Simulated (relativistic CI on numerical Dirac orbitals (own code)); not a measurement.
## Radial parameters of Bk LXXXI

These numbers are calculated, not measured: Dirac-Coulomb-Breit CI, separate exchange-only KLI orbitals for each configuration, model QED (radiative potential, 1s self-energy scaled to tabulated hydrogen-like ionisation energies), unscaled Slater integrals (own radial code, finite nucleus).

Slater integrals F^k, G^k are unscaled and averaged over j, outside the closed core [Ne]; ζ comes from projecting the Hamiltonian with its Breit term on Σ l·s of the shell.

- 3s2 3p5: ζ(3p) = 7.2186e+06 cm⁻¹; <r>(3p) = 0.13, <r^2>(3p) = 0.01974 (bohr units).
- 3s2 3p4 3d: F^2(3p,3p) = 734520, ζ(3p) = 7.2172e+06, F^2(3p,3d) = 748690, G^1(3p,3d) = 783000, G^3(3p,3d) = 525320, ζ(3d) = 889250 cm⁻¹; <r>(3p) = 0.13, <r^2>(3p) = 0.01975, <r>(3d) = 0.1178, <r^2>(3d) = 0.01602 (bohr units).
- 3s 3p5 3d: G^1(3s,3p) = 954170, ζ(3p) = 7.2182e+06, G^2(3s,3d) = 638220, F^2(3p,3d) = 748530, G^1(3p,3d) = 782890, G^3(3p,3d) = 525220, ζ(3d) = 892360 cm⁻¹; <r>(3s) = 0.1283, <r^2>(3s) = 0.01896, <r>(3p) = 0.1301, <r^2>(3p) = 0.01976, <r>(3d) = 0.1178, <r^2>(3d) = 0.01603 (bohr units).

Averages of the first 10 configurations, taken without configuration mixing, which lowers the lowest level and can move excited configurations by several eV; other configurations of the list can lie among them:

| Configuration | Parity | States | Average energy above the lowest level (eV) |
| --- | --- | --- | --- |
| 3s2 3p5 | odd | 6 | 449.3 |
| 3s2 3p4 3d | even | 150 | 1416.1 |
| 3s 3p6 | even | 2 | 1680.3 |
| 3s 3p5 3d | odd | 120 | 2632.6 |
| 3s 3p4 3d2 | even | 1350 | 3597.3 |
| 3p6 3d | even | 10 | 3882.4 |
| 3s2 3p3 3d 4p | even | 1200 | 6777.8 |
| 3s2 3p4 4s | even | 30 | 5331.5 |
| 3s 3p4 3d 4s | even | 600 | 7504.1 |
| 3s2 3p4 4p | odd | 90 | 5812.3 |

Time and hardware: the run behind this needed 2 s of wall time on one thread of Arm Neoverse N1. The host was shared with other jobs.
